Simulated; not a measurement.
Reactions of `[CH3][AlH][C](=N)[SeH]`.

Calculated with an electronic-structure code (gas phase, PBE0-D4/def2-TZVP geometries, no zero-point term in ΔE). CBS: MP2 limit from def2 TZ/QZ plus the TZ coupled-cluster correction, frozen cores. This one scheme is used for every species, atoms too. DFT in def2-TZVPP. No spin–orbit coupling; open shells (•) take unrestricted orbitals. Spin–orbit coupling would lower the free atoms: a little for Al, C; clearly for Se. def2 core potentials past Kr. Bonds to Br, Se, Te are less sure, by a few kJ/mol each and by 10 to 20 or more in all where they break to atoms, as the def2 sets lack core-valence functions. Scalar relativity is left out up to krypton. Each species was taken in one conformer, which may not be the lowest.

```tsv
reaction	CCSD(T)/CBS(def2) (kcal/mol)
`[CH3][AlH][C](=N)[SeH]` + `[SiH3]Br` → `[SeH][SiH2]Br` + `[CH3][AlH][CH]=N`	?
`[CH3][AlH][C](=N)[SeH]` → Al• + 2 C• + 6 H• + N• + Se•	893.5
`[CH3][AlH][C](=N)[SeH]` + `O[SiH2][SiH3]` → `O[SiH2][SiH2][SeH]` + `[CH3][AlH][CH]=N`	-17.0
`[CH3][AlH][C](=N)[SeH]` + HCl → `N=C(Cl)[SeH]` + `[CH3][AlH2]`	16.6
`[CH3][AlH][C](=N)[SeH]` + `[SiH3][TeH]` → `[SeH][SiH2][TeH]` + `[CH3][AlH][CH]=N`	?
`[CH3][AlH][C](=N)[SeH]` + `O[SiH3]` → `[CH3][AlH][O][SiH3]` + `N=C[SeH]`	-36.4
`[CH3][AlH][C](=N)[SeH]` + H₂O → `[CH3][AlH][C](=N)O` + H₂Se	-0.8
`[CH3][AlH][C](=N)[SeH]` + `C=CN=C` → `C=C/N=C\[SeH]` + `[CH3][AlH][CH]=N`	5.6
```

Question: Fill in the missing values. (Best estimate.)

Answer: the program gave: `[CH3][AlH][C](=N)[SeH]` + `[SiH3]Br` → `[SeH][SiH2]Br` + `[CH3][AlH][CH]=N`: -16.1 kcal/mol; `[CH3][AlH][C](=N)[SeH]` + `[SiH3][TeH]` → `[SeH][SiH2][TeH]` + `[CH3][AlH][CH]=N`: -16.1 kcal/mol.

Largest T1 diagnostic: 0.018, for Al•.

Wall times of runs on species here (2 to 11 atoms): PBE0-D4/def2-TZVPP single point (19 runs), 0.2 to 6 s each; PBE0-D4/def2-TZVP vibrational analysis (15 runs), 0.8 s to 3.6 min each. They ran on 2 to 4 threads of various AMD EPYC, Arm Neoverse and Intel Xeon processors (where recorded). Some hosts were shared, and the program was a development build.
